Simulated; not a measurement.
All-electron atom: Sc9+ in [Ne] 3s2.

All-electron calculation, non-relativistic Kohn-Sham, OLYP, spin-polarised, spherical densities, point nucleus. Program: a radial shooting solver on a logarithmic mesh with Libxc functionals.

Energy parts (eV):
total: -19903.444
kinetic: 19890.415
electron-nucleus: -44616.426
Hartree: 5732.656
exchange-correlation: -910.089

Orbitals (lengths in bohr, moments of r in powers of bohr; <r^-3> diverges for s and p1/2; r(max) is where P^2 peaks):
orbital  occ.  eigenvalue (eV)      <r^4>  <r^-3>   r(max)     <r^2>
1s          2        -4579.740  0.0001352       -  0.04836  0.007265
2s          2        -667.1151    0.03321       -   0.2845    0.1380
2p          6        -586.9362    0.02619   223.7   0.2316    0.1136
3s          2        -213.4636      1.459       -   0.8588    0.9902

The highest occupied level is 3s at -213.46 eV. For comparison, the ionisation energy in NIST's Atomic Spectra Database is 225.18 eV (semi-empirical). In exact Kohn-Sham theory the highest level is minus the ionisation energy, but local and semilocal functionals leave it too shallow, through self-interaction and a potential that decays too fast; potentials with the right tail come closer. Virial ratio -V/T = 2.00066.

Cost: the calculation behind this took 0.12 s of wall time on one thread (processor not recorded).
